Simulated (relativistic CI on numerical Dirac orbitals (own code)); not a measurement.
Sg⁹⁷⁺: computed level list

Calculated at this level of theory: Dirac-Coulomb-Breit CI, orbitals from a KLI potential per configuration, model QED (radiative potential, 1s self-energy scaled to tabulated hydrogen-like ionisation energies), unscaled Slater integrals (own radial code, finite nucleus).

Configurations in the expansion (outside the closed core 1s2): 2s2 2p5, 2s 2p6, 2s2 2p4 3s, 2s2 2p4 3p, 2s2 2p4 3d, 2p6 3s, 2p6 3p, 2s 2p5 3s, 2p6 3d, 2s 2p5 3p, 2s2 2p4 4s, 2s2 2p4 4p, 2s 2p5 3d, 2s2 2p4 4d, 2s2 2p3 3s2, 2s2 2p4 4f. Levels of other configurations are missing.

The lowest level is 2s2 2p5 2P°_3/2, with 100 % of that term; Hund's rules for 2s2 2p5 give 2P° with J = 3/2, in agreement.

```
No.  Configuration  Term     J  E (10³ cm⁻¹)    %  Next component (%)  Lifetime (s)       jj configuration (%)
  1        2s2 2p5   2P°   3/2             0  100                                                2p3/2^3 (100)
  2        2s2 2p5   2P°   1/2         65539  100                          2.27e-13        2p1/2 2p3/2^4 (100)
  3         2s 2p6    2S   1/2         72473  100                          1.03e-15                   2s (100)
  4     2s2 2p4 3s    4P   5/2        136094   67               33 2D      3.78e-15           2p3/2^2 3s (100)
  5     2s2 2p4 3s    2P   3/2        136250   56               33 2D      6.33e-16           2p3/2^2 3s (100)
  6     2s2 2p4 3s    2S   1/2        137029   66               23 4P      1.26e-15           2p3/2^2 3s (100)
  7     2s2 2p4 3p   2D°   5/2        138080   37              26 4D°      6.98e-14        2p3/2^2 3p1/2 (100)
  8     2s2 2p4 3p   4P°   3/2        138097   30              26 2P°      1.51e-13        2p3/2^2 3p1/2 (100)
  9     2s2 2p4 3p   2P°   1/2        138958   74              19 4D°      8.63e-14        2p3/2^2 3p1/2 (100)
 10     2s2 2p4 3p   4D°   7/2        156867   67              33 2F°      1.26e-14        2p3/2^2 3p3/2 (100)
 11     2s2 2p4 3p   2D°   5/2        156879   52              39 4P°      1.27e-14        2p3/2^2 3p3/2 (100)
 12     2s2 2p4 3p   2P°   1/2        156895   52              37 2S°      1.27e-14        2p3/2^2 3p3/2 (100)
 13     2s2 2p4 3p   2P°   3/2        157568   49              28 2D°      1.04e-14        2p3/2^2 3p3/2 (100)
 14     2s2 2p4 3p   2P°   3/2        157940   71              11 4D°      1.26e-14        2p3/2^2 3p3/2 (100)
 15     2s2 2p4 3d    2F   7/2        158703   39               30 2G      1.88e-14        2p3/2^2 3d3/2 (100)
 16     2s2 2p4 3d    4D   5/2        158740   30               29 2F      1.31e-15        2p3/2^2 3d3/2 (100)
 17     2s2 2p4 3d    4D   3/2        158750   31               31 2D      4.80e-15        2p3/2^2 3d3/2 (100)
 18     2s2 2p4 3d    4P   1/2        158802   54               24 2P      4.95e-16        2p3/2^2 3d3/2 (100)
 19     2s2 2p4 3d    2D   3/2        159626   70               17 4F      2.80e-15        2p3/2^2 3d3/2 (100)
 20     2s2 2p4 3d    4F   9/2        162415   67               33 2G      7.11e-13        2p3/2^2 3d5/2 (100)
 21     2s2 2p4 3d    2F   7/2        162425   50               40 4D      2.67e-13        2p3/2^2 3d5/2 (100)
 22     2s2 2p4 3d    2P   1/2        162616   65               21 2S      3.02e-16        2p3/2^2 3d5/2 (100)
 23     2s2 2p4 3d    2D   5/2        162901   53               20 4P      1.23e-16        2p3/2^2 3d5/2 (100)
 24     2s2 2p4 3d    2P   3/2        162911   47               32 2D      1.12e-16        2p3/2^2 3d5/2 (100)
 25     2s2 2p4 3d    2D   5/2        163471   70                9 4D      2.47e-16        2p3/2^2 3d5/2 (100)
 26     2s2 2p4 3s    4P   3/2        201986   88               10 2P      8.70e-15     2p1/2 2p3/2^3 3s (100)
 27     2s2 2p4 3s    2D   5/2        202091   67               33 4P      3.94e-15     2p1/2 2p3/2^3 3s (100)
 28     2s2 2p4 3s    2P   1/2        202115   67               33 4P      7.55e-16     2p1/2 2p3/2^3 3s (100)
 29     2s2 2p4 3s    2D   3/2        202204   65               34 2P      8.48e-16     2p1/2 2p3/2^3 3s (100)
 30     2s2 2p4 4s    4P   5/2        203809   67               33 2D      1.66e-15           2p3/2^2 4s (100)
 31     2s2 2p4 3p   4P°   1/2        203851   50              28 4D°      1.37e-13  2p1/2 2p3/2^3 3p1/2 (100)
 32     2s2 2p4 4s    2P   3/2        203861   56               33 2D      8.72e-16           2p3/2^2 4s (100)
 33     2s2 2p4 3p   4D°   3/2        203879   52              23 2D°      1.06e-13  2p1/2 2p3/2^3 3p1/2 (100)
 34     2s2 2p4 3p   2F°   5/2        203936   52              30 2D°      9.36e-14  2p1/2 2p3/2^3 3p1/2 (100)
 35     2s2 2p4 4p   2D°   5/2        204605   37              26 4D°      1.66e-15        2p3/2^2 4p1/2 (100)
 36     2s2 2p4 4p   4P°   3/2        204612   30              26 2P°      1.61e-15        2p3/2^2 4p1/2 (100)
 37     2s2 2p4 4s    2S   1/2        204714   66               23 4P      1.22e-15           2p3/2^2 4s (100)
 38     2s2 2p4 3p   2P°   3/2        204750   45              24 2D°      5.24e-14   2p1/2 2p3/2^3 3p1/2 (99)
 39     2s2 2p4 4p   2P°   1/2        205492   74              19 4D°      1.63e-15        2p3/2^2 4p1/2 (100)
 40      2s 2p5 3s   4P°   5/2        207907  100                          2.05e-15        2s 2p3/2^3 3s (100)
 41      2s 2p5 3s   2P°   3/2        208336   71              28 4P°      6.47e-16         2s 2p3/2^3 3s (99)
 42      2s 2p5 3s   2P°   1/2        209234   88              11 4P°      4.45e-16        2s 2p3/2^3 3s (100)
 43      2s 2p5 3s   2P°   3/2        209418   82              17 4P°      9.30e-16        2s 2p3/2^3 3s (100)
 44      2s 2p5 3p    2D   5/2        209927   44               39 4D      3.12e-16     2s 2p3/2^3 3p1/2 (100)
 45      2s 2p5 3p    4P   3/2        209970   44               28 4S      6.63e-16     2s 2p3/2^3 3p1/2 (100)
 46      2s 2p5 3p    2P   1/2        211148   43               30 2S      2.51e-16     2s 2p3/2^3 3p1/2 (100)
 47      2s 2p5 3p    2D   3/2        211154   59               20 4D      3.55e-16     2s 2p3/2^3 3p1/2 (100)
 48     2s2 2p4 4p   4D°   7/2        212304   67              33 2F°      5.65e-15        2p3/2^2 4p3/2 (100)
 49     2s2 2p4 4p   2D°   5/2        212314   52              39 4P°      5.96e-15        2p3/2^2 4p3/2 (100)
 50     2s2 2p4 4p   2P°   1/2        212329   51              37 2S°      6.53e-15        2p3/2^2 4p3/2 (100)
 51     2s2 2p4 4p   2P°   3/2        212579   52              25 2D°      4.96e-15        2p3/2^2 4p3/2 (100)
 52     2s2 2p4 4d    2F   7/2        212995   39               30 2G      1.86e-15        2p3/2^2 4d3/2 (100)
 53     2s2 2p4 4d    2F   5/2        213011   30               30 4D      1.35e-15        2p3/2^2 4d3/2 (100)
 54     2s2 2p4 4d    4D   3/2        213021   29               28 2D      1.87e-15        2p3/2^2 4d3/2 (100)
 55     2s2 2p4 4d    4P   1/2        213034   54               23 2P      9.88e-16        2p3/2^2 4d3/2 (100)
 56     2s2 2p4 4p   2P°   3/2        213250   69              10 4D°      5.63e-15        2p3/2^2 4p3/2 (100)
 57     2s2 2p4 4d    2D   3/2        213894   72               16 4F      1.65e-15        2p3/2^2 4d3/2 (100)
 58     2s2 2p4 4d    4F   9/2        214600   67               33 2G      1.56e-15        2p3/2^2 4d5/2 (100)
 59     2s2 2p4 4d    2F   7/2        214604   50               40 4D      1.56e-15        2p3/2^2 4d5/2 (100)
 60     2s2 2p4 4d    2P   1/2        214673   66               21 2S      5.82e-16        2p3/2^2 4d5/2 (100)
 61     2s2 2p4 4d    2D   5/2        214778   54               19 4P      2.80e-16        2p3/2^2 4d5/2 (100)
 62     2s2 2p4 4d    2P   3/2        214782   48               32 2D      2.75e-16        2p3/2^2 4d5/2 (100)
 63     2s2 2p4 4f   2G°   9/2        214944   40              31 2H°      7.23e-16        2p3/2^2 4f5/2 (100)
 64     2s2 2p4 4f   2G°   7/2        214956   35              25 4F°      7.22e-16        2p3/2^2 4f5/2 (100)
 65     2s2 2p4 4f   2F°   5/2        214967   36              33 4F°      7.31e-16        2p3/2^2 4f5/2 (100)
 66     2s2 2p4 4f   4D°   3/2        214976   43              33 2D°      7.29e-16        2p3/2^2 4f5/2 (100)
 67     2s2 2p4 4f   4D°   1/2        214979   67              33 2P°      7.21e-16        2p3/2^2 4f5/2 (100)
 68     2s2 2p4 4d    2D   5/2        215550   69                9 4D      5.71e-16        2p3/2^2 4d5/2 (100)
 69     2s2 2p4 4f   4G°  11/2        215676   67              33 2H°      7.73e-16        2p3/2^2 4f7/2 (100)
 70     2s2 2p4 4f   2G°   9/2        215682   49              40 4F°      7.76e-16        2p3/2^2 4f7/2 (100)
```

Energies count from the lowest computed level; ° marks odd parity; lifetimes are radiative, by E1, M1, E2, M2 decay to levels of this space only. Filled j subshells are mostly left out of the jj labels.

The mean weight of the leading LS term, summed over parents, in these 70 levels is 58 %, and that of the leading jj configuration (from the same eigenvectors) 100 %, so jj coupling describes them better and the LS labels are nominal.

At this charge energies of transitions that change n are usually good to better than 1 %, and those within a shell (Δn = 0) to a few per cent.

LS names give the leading component of a level, which can be under half, so a name can repeat, a term be missing and a line seem to break the LS rules.

Timing: the calculation behind this needed 1.1 s on one thread (processor not recorded).
